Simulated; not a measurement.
Cu, 29 electrons, occupied as [Ar] 3d8 4s1 4p2 (not the ground configuration).

All-electron calculation, non-relativistic Kohn-Sham, PBE, spin-unpolarised, spherical densities, point nucleus. Program: a radial shooting solver on a logarithmic mesh with Libxc functionals.

Energy parts (Ry):
| part | energy |
|---|---|
| total | -3279.11850 |
| kinetic | 3276.78835 |
| electron-nucleus | -7819.64931 |
| Hartree | 1396.20970 |
| exchange-correlation | -132.46724 |

Orbitals (lengths in bohr, moments of r in powers of bohr; <r^-3> diverges for s and p1/2):
orbital  occ.  eigenvalue (Ry)  <r^-3>   <1/r>
1s          2        -644.0409       -   28.51
2s          2        -77.70677       -   6.192
2p          6        -68.27169   673.5   6.154
3s          2         -9.32354       -   1.978
3p          6         -6.37449   87.31   1.854
3d          8         -1.42338   8.934   1.513
4s          1         -0.66991       -  0.5299
4p          2         -0.24428   3.652  0.3897

The highest occupied level is 4p at -3.324 eV. The density falls to 0.001 e/bohr^3 at r = 4.73 bohr.

Time and hardware: the calculation behind this needed 0.1 s of wall time on one thread (processor not recorded).
